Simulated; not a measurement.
`C=[CH][Ge]([F])([F])[F]` + `C#CO` → `C#COC=C` + `[F][GeH]([F])[F]`  (substitution at a C–Ge bond)

Isolated molecules relaxed with PBE0-D4/def2-TZVP; ΔE leaves out vibrations. CBS: MP2 limit from def2 TZ/QZ plus the TZ coupled-cluster correction, frozen cores. This one scheme is used for every species. Functionals use def2-TZVPP. For Ge outer-core shells are correlated without core-valence functions, which leaves a few kJ/mol of doubt a bond. Scalar relativity is left out up to krypton. Each species was taken in one conformer, which may not be the lowest.

```csv
level,ΔE (kJ/mol)
B2PLYP,57.1
r2SCAN,54.4
SCS-MP2/def2-QZVPP,62.1
MP2/CBS(def2),65.2
```

(1) What does CCSD(T)/CBS give? (Estimate.)

Largest T1 diagnostic among the species: 0.013.

## Answers

(1) The calculation gave: +65.5 kJ/mol. The listed levels differ from it by -8.4, -11.1, -3.4, -0.3 kJ/mol.

From PBE to PBE0 (25 % exact exchange), in def2-TZVPP and without D4, ΔE moves by +5.1 kJ/mol.

CCSD(T)/CBS has its own doubt, a few kJ/mol and more with outer-core shells, so smaller differences from it don't rank the levels.

Wall times of runs on species here: CCSD(T)/def2-TZVPP single point (4 runs), 2.3 s to 3 min each. They ran on 2 to 4 threads of various AMD EPYC, Arm Neoverse and Intel Xeon processors (where recorded), plus one NVIDIA H100 GPU for one of the runs. Some shared hosts and GPUs; development build.
